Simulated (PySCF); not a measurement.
HAlBr2O, singlet, at a GFN2-xTB geometry (such geometries of metal compounds can be far from the true shape).

The PySCF input:
```python
from pyscf import gto, scf, dft, solvent

mol = gto.Mole()
mol.atom = '''
    Al    0.52314072   -0.16002934    0.38517703
    Br   -1.22013567   -1.56759525    0.25268460
    Br    0.54205674    1.77502036   -0.75193923
    O     1.79916875   -0.55036777    1.32468847
    H     2.53858319   -0.77655549    1.86910310
'''
mol.basis = '6-31g'
mol.verbose = 4
mol.build()

mf = dft.RKS(mol)
mf.xc = 'b3lyp'
mf = mf.PCM()
mf.with_solvent.method = 'IEF-PCM'
mf.with_solvent.eps = 35.688
mf.with_solvent.r_probe = 0.5
mf.kernel()
```

Problem. What does this run give for the total energy, nuclear repulsion energy, number of basis functions, HOMO energy, dipole moment?

Solution. 
total energy: -5465.999386 Ha
nuclear repulsion energy: 518.2520 Eh
number of basis functions: 78
HOMO energy: -8.24 eV
dipole moment: 2.94 D
